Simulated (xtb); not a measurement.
BiCl$_{2}$, charge +1, singlet, geometry from GFN2-xTB (such geometries of metal compounds can be far from the true shape).

The xtb input:
```
$ xtb mol.xyz --gfn 2 --chrg 1 --uhf 0 --json

# file mol.xyz
3

Bi     0.31097613    -0.02872197     0.36220955
Cl     0.55868221     0.40037284    -1.98945602
Cl    -2.07697743    -0.26014204     0.22102113
```

### Question
What is the computed HOMO-LUMO gap (GFN2-xTB (xtb))?

### Answer
1.60 eV

### Question
What is the computed partial charges in atom order (GFN2-xTB)?

### Answer
Bi1 0.99, Cl2 0.00, Cl3 0.00

### Question
Predict the total energy from GFN2-xTB.

### Answer
-11.0513 Eh
